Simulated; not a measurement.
Compare A (`COC1[SiH2][SiH2]1`) with its isomer B (`C=C[SiH2]O[SiH3]`).

Gas-phase electronic energies from the program, PBE0-D4/def2-TZVP geometries. CCSD(T)/CBS adds triple-zeta CCSD(T) − MP2 to the extrapolated MP2 energy (def2 sets, frozen cores). Functionals use def2-TZVPP. B3LYP here is the variant with VWN-RPA as its local correlation; programs differ in this. Each species was taken in one conformer, which may not be the lowest.

Q: Which isomer does CCSD(T)/CBS put lower? Give the gap. (An estimate is asked.)

A: Computed: B, by 383.1 kJ/mol.

Q: Give E(B) − E(A) in kJ/mol with B2PLYP, CCSD/def2-TZVPP, LDA (SPW92), r2SCAN-D4, B3LYP-D4, HF/def2-TZVPP, ωB97M-V. (An estimate is asked.)

A: the program gave: B2PLYP -385.7, CCSD/def2-TZVPP -389.5, LDA (SPW92) -293.8, r2SCAN-D4 -354.2, B3LYP-D4 -377.5, HF/def2-TZVPP -444.8, ωB97M-V -372.2. None reverses the order clearly.

Q: Does the order hold for the free energy at 298.15 K (harmonic terms from PBE0-D4)? (Estimate.)

A: The calculation gave: Yes: G(B) − G(A) = -396.1 kJ/mol, for one conformer each. Modes under 60 cm⁻¹, often nearly free rotors, make the harmonic entropy too high.

Largest T1 diagnostic: 0.013.

From BLYP to BHLYP (50 % exact exchange), in def2-TZVPP and without D4, E(B) − E(A) moves by −34.7 kJ/mol. Leaving LDA and LC-ωPBE aside and taking each functional with its dispersion term where it has one, the values, not all of them listed here, spread over 85.0 kJ/mol, from BHLYP-D4 to PBE-D4. LDA lies +22.3 kJ/mol from PBE without D4.

Wall-clock times of runs on species here (13 atoms): PBE-D4/def2-TZVPP single point (2 runs), 3 to 3.1 s each; BHLYP-D4/def2-TZVPP single point (2 runs), 3.9 to 4.5 s each; wB97M-V/def2-TZVPP single point (2 runs), 11 to 16 s each; CCSD(T)/def2-TZVPP single point (2 runs), 3.6 to 4.2 min each. They ran on 4 threads of Intel Xeon 6975P-C (where recorded). Some hosts were shared with other jobs. The program was a development build.
